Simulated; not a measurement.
Consider the formal exchange of groups at the Si–C bond: `CC1([SiH3])C[SiH2]1` + `[CH2]1[SiH2][SbH]1` → `[SiH3][SiH]1[CH2][SbH]1` + `CC1C[SiH2]1`.

Computed with an electronic-structure code on PBE0-D4/def2-TZVP structures; ΔE is electronic, products minus reactants. CCSD(T)/CBS adds triple-zeta CCSD(T) − MP2 to the extrapolated MP2 energy (def2 sets, frozen cores). DFT in def2-TZVPP. def2 core potentials past Kr. For Sb outer-core shells are correlated without core-valence functions, which leaves a few kJ/mol of doubt a bond.

`CC1([SiH3])C[SiH2]1`:

Z-matrix (Å, degrees):
```
C
C 1 1.517
H 1 1.095 2 111.7
H 1 1.096 2 111.0 3 119.5
H 1 1.093 2 111.6 3 -120.1
Si 2 1.856 1 115.6 3 176.0
C 2 1.552 1 115.6 3 -44.4
Si 2 1.859 1 118.9 3 29.6
H 6 1.489 2 109.7 1 -178.5
H 6 1.489 2 110.6 1 -58.2
H 6 1.492 2 111.2 1 62.0
H 7 1.086 2 117.6 1 -136.3
H 7 1.087 2 115.0 1 -0.3
H 8 1.478 2 120.6 1 148.3
H 8 1.479 2 117.6 1 -1.3
```

`[CH2]1[SiH2][SbH]1`:

Z-matrix (Å, degrees):
```
C
Sb 1 2.251
Si 1 1.842 2 75.0
H 1 1.085 2 113.0 3 -117.3
H 1 1.086 2 110.5 3 115.2
H 2 1.712 1 90.8 3 87.0
H 3 1.481 1 116.7 2 109.5
H 3 1.479 1 117.8 2 -110.3
```

`[SiH3][SiH]1[CH2][SbH]1`:

Z-matrix (Å, degrees):
```
Si
Si 1 2.319
H 1 1.487 2 107.4
H 1 1.489 2 112.1 3 -119.7
H 1 1.486 2 110.3 3 119.2
C 2 1.851 1 118.1 3 31.9
Sb 2 2.523 1 118.2 3 -36.3
H 2 1.485 1 117.7 3 176.6
H 6 1.086 2 118.1 1 145.8
H 6 1.085 2 120.3 1 0.7
H 7 1.713 2 89.2 1 15.0
```

`CC1C[SiH2]1`:

Z-matrix (Å, degrees):
```
C
C 1 1.507
H 1 1.094 2 111.3
H 1 1.096 2 111.2 3 -119.5
H 1 1.092 2 111.5 3 119.9
C 2 1.542 1 117.7 3 47.0
Si 2 1.854 1 122.8 3 -30.1
H 2 1.088 1 113.8 3 -177.1
H 6 1.085 2 117.0 1 132.0
H 6 1.087 2 115.5 1 -4.4
H 7 1.479 2 120.3 1 -147.2
H 7 1.479 2 118.8 1 3.9
```

CCSD(T)/CBS gives -1.4 kcal/mol.

(1) Another level gave -1.4 kcal/mol. Which?
A. PBE0-D4/def2-TZVPP
B. SCS-MP2/def2-TZVPP
C. PBE/def2-TZVPP
D. HF/def2-TZVPP

Largest T1 diagnostic among the species: 0.014.

## Answers

(1) D. HF/def2-TZVPP -1.4, PBE -5.2, PBE0-D4 -3.8, SCS-MP2/def2-TZVPP -0.2 kcal/mol.

The D4 term adds +1.2 kcal/mol with B3LYP and +0.6 kcal/mol with PBE0; it sums over pairs of atoms, weighted by their polarisabilities, and B3LYP, whose exchange is more repulsive, gets the larger term. From PBE to PBE0 (25 % exact exchange), in def2-TZVPP and without D4, ΔE moves by +0.8 kcal/mol.

B3LYP here is the variant with VWN-RPA as its local correlation; programs differ in this.

CCSD(T)/CBS has its own doubt, a few kJ/mol and more with outer-core shells, so smaller differences from it don't rank the levels.

Wall times of runs on species here (8 to 15 atoms): PBE0-D4/def2-TZVPP single point (4 runs), 2.9 to 4.5 s each; PBE0-D4/def2-TZVP relaxation (4 runs), 22 to 32 s each; PBE0-D4/def2-TZVP vibrational analysis (3 runs), 2 to 3.8 min each; CCSD(T)/def2-TZVPP single point (4 runs), 40 s to 10 min each. They ran on 2 to 4 threads of various AMD EPYC, Arm Neoverse and Intel Xeon processors (where recorded). Some hosts were shared with other jobs. The program was a development build.
